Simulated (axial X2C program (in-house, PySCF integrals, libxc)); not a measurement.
**LvF: from the spin-free to the two-component result**

Computed with an axial X2C code built on PySCF integrals. Spin-free means the one-electron spin-free X2C Hamiltonian; two-component (2c) means X2C with spin–orbit coupling and atomic mean-field two-electron Coulomb and Gaunt terms, so the difference of the two also holds small scalar two-electron terms. Basis: Lv dyall-cv3z [14s16p11d8f1g], F dyall-av3z [7s6p3d2f] (cores contracted in-house); Gaussian nuclei, density fitting, unrestricted open shells. Masses: Lv 293 u (mass number), F 18.998 u.

Spin-free state: M_S = 1/2, Λ = 1 (beyond evenly filled blocks: π+α, π+β, π-α); fragments Lv + F.

```json
{"level": "PBE0", "Re (Å)": "2.115", "ωe (cm⁻¹)": "543.6", "De (eV)": "3.312", "μ (D)": "-3.60"}
{"level": "BLYP", "Re (Å)": "2.163", "ωe (cm⁻¹)": "498.9", "De (eV)": "3.821", "μ (D)": "-3.48"}
```

Dipoles are positive if F is the positive end.

**Question.** Within this multiplet, which Ω should lie lowest by the rule for regular and inverted multiplets?

**Answer.** The open π shell holds three electrons, one hole, so the multiplet is inverted: Ω = Λ + 1/2 = 3/2. The PBE0 2c search agrees.

Two-component determinant lowest at the distance of the search:

Ω = 3/2 (⟨Sz⟩ = 0.55, ⟨Lz⟩ = 0.95 at PBE0); fragments Lv + F.

| level | Re (Å) | ωe (cm⁻¹) | De (eV) | μ (D) |
| --- | --- | --- | --- | --- |
| PBE0 | 2.254 | 434.1 | 3.748 | -5.64 |
| BLYP | 2.303 | 401.1 | 4.133 | -5.43 |

**Question.** From the two tables, how do the constants change at the PBE0 level (2c against spin-free)?

**Answer.** At the PBE0 level Re increases by 0.139 Å and ωe drops by 109.5 cm⁻¹; De is not compared, since the atomic limits differ or miss part of their spin–orbit lowering.

Occupations by symmetry block were frozen at the best pattern of an incomplete PBE0 search. Dissociation energies refer to the lowest single-determinant-based atoms at the same level and basis. Density functionals use the spin component along the axis (collinear). The 2c atoms are single determinants rather than J levels; their spin–orbit lowering is only partly caught, and De is too large by that part. This holds for PBE0, BLYP. The functionals have no current-density term, which raises determinants with orbital currents, atoms included.

Timing: 4 timed runs behind this (inputs of 2 atoms) needed 5.9 to 14 s of wall time each, on one thread of Intel Xeon at 2.3 GHz. The hosts were shared with other jobs.
